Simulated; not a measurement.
Isomers of C8H12Br2N4V²⁺ (doublet), relaxed with r2SCAN-D4/def2-SVP; total energies from the program at PBE0-D4/def2-TZVP.

| isomer | description | energy (Eh) |
| --- | --- | --- |
| A | cis-[VBr2(NCMe)4]2+ (C8H12Br2N4V²⁺) | -6621.75037 |
| B | trans-[VBr2(NCMe)4]2+ (C₈H₁₂Br₂N₄V²⁺) | -6621.75812 |

Single mean-field runs in def2-TZVP are fitted with def2-universal-jkfit.

Question: Work out the relative energies (1 Eh = 2625.5 kJ/mol) and the Boltzmann populations at 500 K from electronic energies alone (R = 8.314 J/mol/K).

Answer: ΔE: A 20.3, B 0.0 kJ/mol. RT = 4.16 kJ/mol. Factors exp(−ΔE/RT): A 0.0076, B 1; sum 1.008. Populations: A 0.8 %, B 99.2 %. Zero-point energy, vibrational entropy and symmetry numbers are left out and can shift these; an error of 4 kJ/mol changes a ratio by a factor of 2.6. Over the other density-functional and correlated levels in def2 sets, the gap between B and A ranges from 15 to 151 kJ/mol.

Run times: of two timed runs behind this (PBE0-D4/def2-TZVP single point; inputs of 27 atoms), the shorter took 8 s of wall time and the longer 11 s, on one NVIDIA H100 GPU, with 2 threads of AMD EPYC 7R13. The hosts and some GPUs were shared, and the program was a development build.
